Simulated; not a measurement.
Reactions of `[CH3][In]([NH2])[Cl]`.

Gas-phase electronic energies from the program, PBE0-D4/def2-TZVP geometries. CCSD(T)/CBS is the MP2 limit (def2-TZVPP, def2-QZVPP) plus CCSD(T) − MP2 in def2-TZVPP, frozen cores. This one scheme is used for every species, atoms too. Functionals use def2-TZVPP. Open shells (•) are unrestricted, without spin–orbit coupling. Spin–orbit coupling would lower the free atoms: a little for Cl. def2 core potentials past Kr. Bonds to Br, In are less sure, by a few kJ/mol each and by 10 to 20 or more in all where they break to atoms, as the def2 sets lack core-valence functions. Scalar relativity is left out up to krypton. One conformer a species, not always the lowest.

| reaction | CCSD(T)/CBS(def2) (kcal/mol) |
| --- | --- |
| `[CH3][In]([NH2])[Cl]` + `CNC` → `C[N](C)[In]([NH2])[Cl]` + CH₄ | -5.1 |
| `[CH3][In]([NH2])[Cl]` + HCl → `[NH2][In]([Cl])[Cl]` + CH₄ | ? |
| `[CH3][In]([NH2])[Cl]` → `[CH2]` (triplet) + `[NH2][InH][Cl]` | 112.1 |
| `[CH3][In]([NH2])[Cl]` + `[SiH3]SS` → `CSS[SiH3]` + `[NH2][InH][Cl]` | ? |
| `[CH3][In]([NH2])[Cl]` + HBr → `[CH3][In]([NH2])[Br]` + HCl | -4.7 |
| `[CH3][In]([NH2])[Cl]` + HBr → `[CH3][In]([Cl])[Br]` + NH₃ | -29.9 |
| `[CH3][In]([NH2])[Cl]` + `CC` → `C[CH2][In]([NH2])[Cl]` + CH₄ | ? |
| `[CH3][In]([NH2])[Cl]` → Cl• + `[CH3][In][NH2]`• | 101.9 |
| `[CH3][In]([NH2])[Cl]` + `O[SiH3]` → `[NH2][In]([Cl])[O][SiH3]` + CH₄ | -13.6 |
| `[CH3][In]([NH2])[Cl]` + NH₃ → `[CH3][In]([NH2])[NH2]` + HCl | 29.4 |

Question: Fill in the missing values. (Estimate.)

Answer: The calculation gave: `[CH3][In]([NH2])[Cl]` + HCl → `[NH2][In]([Cl])[Cl]` + CH₄: -29.3 kcal/mol; `[CH3][In]([NH2])[Cl]` + `[SiH3]SS` → `CSS[SiH3]` + `[NH2][InH][Cl]`: +6.7 kcal/mol; `[CH3][In]([NH2])[Cl]` + `CC` → `C[CH2][In]([NH2])[Cl]` + CH₄: +0.4 kcal/mol.

Largest T1 diagnostic: 0.017, for `[CH3][In][NH2]`•.

Wall times of runs on species here (2 to 14 atoms): PBE0-D4/def2-TZVPP single point (20 runs), 0.2 to 23 s each on 2 to 4 threads, plus one NVIDIA H100 GPU for 2 of the runs; PBE0-D4/def2-TZVP vibrational analysis (18 runs), 1.5 s to 3.9 min each on 2 to 4 threads. They ran on various AMD EPYC, Arm Neoverse and Intel Xeon processors (where recorded). Some hosts and some GPUs were shared with other jobs. The program was a development build.
